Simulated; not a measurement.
The numbers below are computed, except where a source is named.
The radium ion Ra2+, configuration [Rn].

Level of theory: scalar-relativistic Kohn-Sham, r2SCAN, spin-polarised, spherical densities, finite nucleus; meta-GGA in the generalised Kohn-Sham scheme; Fermi nuclear charge, rms radius 5.7211 fm (a radial shooting solver on a logarithmic mesh with Libxc functionals).

Energy parts (Ry):
| part | energy |
|---|---|
| total | -49930.7689 |
| kinetic | 57666.5815 |
| electron-nucleus | -125447.7179 |
| Hartree | 18723.2650 |
| exchange-correlation | -872.8975 |

Orbitals (lengths in bohr, moments of r in powers of bohr; r(90%) holds 90 % of the orbital's charge):
orbital  occ.  eigenvalue (Ry)  r(90%)
1s          2        -7662.549  0.0269
2s          2        -1411.521  0.0954
2p          6        -1189.789  0.0922
3s          2        -351.8382   0.232
3p          6        -289.3019   0.241
3d         10        -231.0544   0.226
4s          2        -87.60774   0.492
4p          6        -67.06575   0.532
4d         10        -44.97519   0.569
4f         14        -21.14152   0.605
5s          2        -19.00983    1.04
5p          6        -12.88525    1.18
5d         10         -6.09617    1.46
6s          2         -3.53004    2.40
6p          6         -2.13933    2.96
7s          0         -0.82465    5.74
5f          0         -0.53684    3.85

The highest occupied level is 6p at -29.107 eV. Summed over all electrons, <r^2> = 57.76 bohr^2, which gives a Langevin (diamagnetic) susceptibility term of -45.7 x 10^-6 cm^3/mol.

The calculation behind this took 0.39 s (wall time) on one thread (processor not recorded).
